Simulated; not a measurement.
Dispersion coefficients C6 (hartree bohr^6) between ground-configuration atoms and ions, from the Casimir-Polder integral (3/pi) of alpha_A(iw) alpha_B(iw). Method: scalar-relativistic Kohn-Sham, LDA (Slater exchange, Perdew-Wang correlation), spin-polarised, spherical densities, finite nucleus; open shells are filled with parallel spins first (spin-orbit coupling, left out, can overturn this in heavy ions); Fermi nuclear charge, rms radius of each element as measured or else 0.836 A^(1/3) + 0.57 fm; computed with a radial shooting solver on a logarithmic mesh with Libxc functionals. Response by self-consistent Sternheimer equations with the Hartree and adiabatic LDA kernel, the relativistic mass of each level held fixed and spin-orbit coupling left out. For heavy and open-shell atoms this level of theory can miss by tens of per cent.

\begin{tabular}{lrrrrrrrr}
C6 & As & Be+ & Tc+ & No+ & Hf & Fe2+ & Rf+ & Ar2+ \\ \hline
As & 282.1 &  &  &  &  &  &  &  \\
Be+ & 117.5 & 55.63 &  &  &  &  &  &  \\
Tc+ & 260.2 & 109.3 & 241.6 &  &  &  &  &  \\
No+ & 307.1 & 131.0 & 286.5 & 341.7 &  &  &  &  \\
Hf & 564.1 & 257.1 & 524.7 & 627.4 & 1203 &  &  &  \\
Fe2+ & 50.98 & 18.30 & 47.97 & 56.92 & 93.75 & 11.82 &  &  \\
Rf+ & 358.8 & 150.0 & 332.8 & 394.8 & 721.1 & 66.45 & 459.1 &  \\
Ar2+ & 62.49 & 22.38 & 58.34 & 68.56 & 114.2 & 13.99 & 80.58 & 16.90 \\
\end{tabular}

Static polarisabilities (bohr^3): As ([Ar] 3d10 4s2 4p3) 33.23, Be+ ([He] 2s1) 21.20, Tc+ ([Kr] 4d5 5s1) 32.71, No+ ([Rn] 5f14 7s1) 41.62, Hf ([Xe] 4f14 5d2 6s2) 94.82, Fe2+ ([Ar] 3d6) 4.049, Rf+ ([Rn] 5f14 6d1 7s2) 43.95, Ar2+ ([Ne] 3s2 3p4) 4.822. The combination rule 2 Ca Cb / ((alpha_b/alpha_a) Ca + (alpha_a/alpha_b) Cb) gives 50.77 for As-Fe2+, against 50.98 from the integral.

Cost: 8 timed runs behind this took 0.25 to 6.9 s of wall time each (median 2.7 s), on one thread (processor not recorded).
